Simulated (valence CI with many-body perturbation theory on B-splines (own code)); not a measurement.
Values are calculated unless marked as measured or tabulated.
# Th75+: what the settings do

Level of theory: relativistic CI+MBPT: five valence electrons over a frozen Dirac-Fock core [Ne], radial functions for each j: 6 s, 6 p, 5 d, 3 f, 1 g, with the one-electron correlation potential Σ1 (screened to all orders), the two-electron term Σ2, the three-electron term Σ3, Breit, model QED; selected single and double excitations, second order for the rest, scaled by the run's own slope (own B-spline code, finite nucleus).

The last digits are not significant, and no measured levels were compared; by estimate large intervals hold to a few tenths of a per cent, small ones and those within an open d or f shell to about a per cent. Among the levels kept, up to 800 cm⁻¹ of a level comes from second order outside the variational space, and about a tenth of that is noise between levels of different J, which matters for small intervals.

The reference run has the lowest level (3s^2 3p1/2^2 3p3/2) J=3/2 and an ionisation energy of 9695.48 eV. Its largest variational space holds 10000 state functions.

Levels are named by their leading jj configuration (3d3/2^4 stands for four electrons in 3d with j = 3/2), which in mixed levels can hold well under half, so a name can repeat and another be missing. Letters in brackets count levels of one name in rising energy.

Changed runs:
A. highest l with Σ1, explicit Σ2 and valence Breit (higher l get mean screening factors) 3 → 0
B. size limit of the variational space 10000 → 3000; second order for the rest on → off
C. scale of Σ2 1 → 0.8
D. logarithmic knot step 0.27 → 0.8 (bad on purpose)

Excitation energies of the reference run in cm⁻¹, and shifts in cm⁻¹:

| Level | Reference | A | B | C | D |
| --- | --- | --- | --- | --- | --- |
| (3s^2 3p1/2^2 3d3/2) J=3/2 | 2387970 | -2440 | +525 | +567 | +2.2 |
| (3s^2 3p1/2^2 3d5/2) J=5/2 | 4154340 | -136 | +1029 | +863 | -11 |
| (3s^2 3p1/2 3p3/2^2) J=3/2 | 7333450 | -2587 | +738 | -499 | +344 |
| (3s^2 3p1/2 3p3/2^2) J=5/2 | 7448260 | +7337 | +804 | -433 | +344 |
| (3s^2 3p1/2 3p3/2^2) J=1/2 | 7610570 | -5040 | -366 | -355 | +344 |
| (3s 3p1/2^2 3p3/2^2) J=5/2 | 9285900 | -7681 | +2320 | -191 | -447 |
| (3s 3p1/2^2 3p3/2^2) J=3/2 | 9547810 | -9799 | +1819 | +73 | -110 |
| (3s 3p1/2^2 3p3/2^2) J=1/2 | 9603580 | -17161 | +34 | +32 | -321 |
| (3s^2 3p1/2 3p3/2 3d3/2) J=5/2 [a] | 9684260 | +6024 | +2076 | +53 | +338 |
| (3s^2 3p1/2 3p3/2 3d3/2) J=1/2 [a] | 9725850 | -5905 | -99 | +83 | +318 |
| (3s^2 3p1/2 3p3/2 3d3/2) J=3/2 [a] | 9739290 | +749 | +1776 | +196 | +221 |
| (3s^2 3p1/2 3p3/2 3d3/2) J=7/2 | 9806810 | +16011 | +2150 | +55 | +348 |
| Ionisation energy (eV) | 9695.48 | +8.41 | -0.20 | -0.046 | -0.0056 |

Time and hardware: 5 timed runs behind this needed 10 to 19 s of wall time each (median 16 s), on one thread of Arm Neoverse V1. The hosts were shared, so the times are rough.
